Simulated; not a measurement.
Effect of the nuclear size on neutral tennessine, [Rn] 5f14 6d10 7s2 7p5. Calculated with a radial shooting solver on a logarithmic mesh with Libxc functionals: Dirac Kohn-Sham, BLYP, spin-unpolarised, spherical densities, finite nucleus; open shells are shared between the two j in proportion to 2j + 1; Fermi nuclear charge, rms radius 6.13 fm. The rms radius is varied about that value; shifts are against it.

rms radius (fm) = 5.0563: total energy shift (eV) -1500; density at nucleus (e/bohr^3) 6.793e+07; 1s1/2 shift (meV) -518000; 2s1/2 shift (meV) -118000; 6s1/2 shift (meV) -669; 6p1/2 shift (meV) -122; 7s1/2 shift (meV) -110; 7p1/2 shift (meV) -12.9; 7p3/2 shift (meV) 4.42
rms radius (fm) = 5.6325: total energy shift (eV) -693; density at nucleus (e/bohr^3) 6.067e+07; 1s1/2 shift (meV) -239000; 2s1/2 shift (meV) -54400; 6s1/2 shift (meV) -309; 6p1/2 shift (meV) -56.5; 7s1/2 shift (meV) -50.9; 7p1/2 shift (meV) -5.98; 7p3/2 shift (meV) 2.05
rms radius (fm) = 6.1289: total energy shift (eV) 0; density at nucleus (e/bohr^3) 5.553e+07; 1s1/2 shift (meV) 0.000; 2s1/2 shift (meV) 0.000; 6s1/2 shift (meV) 0.000; 6p1/2 shift (meV) 0.000; 7s1/2 shift (meV) 0.000; 7p1/2 shift (meV) 0.000; 7p3/2 shift (meV) 0.000
rms radius (fm) = 6.4476: total energy shift (eV) 444; density at nucleus (e/bohr^3) 5.265e+07; 1s1/2 shift (meV) 153000; 2s1/2 shift (meV) 34800; 6s1/2 shift (meV) 197; 6p1/2 shift (meV) 36.3; 7s1/2 shift (meV) 32.5; 7p1/2 shift (meV) 3.85; 7p3/2 shift (meV) -1.31
rms radius (fm) = 7.4344: total energy shift (eV) 1810; density at nucleus (e/bohr^3) 4.533e+07; 1s1/2 shift (meV) 626000; 2s1/2 shift (meV) 142000; 6s1/2 shift (meV) 803; 6p1/2 shift (meV) 149; 7s1/2 shift (meV) 132; 7p1/2 shift (meV) 15.8; 7p3/2 shift (meV) -5.38

Slopes of the eigenvalues against <r^2> in GHz/fm^2, as finite differences over the two radii next to the reference (eigenvalue slopes, not the field-shift constants of lines): 1s1/2 9630000, 2s1/2 2190000, 6s1/2 12400, 6p1/2 2280, 7s1/2 2050, 7p1/2 241, 7p3/2 -82.5.

Time and hardware: 5 timed runs behind this took 0.18 to 0.2 s of wall time each (median 0.19 s), on one thread (processor not recorded).
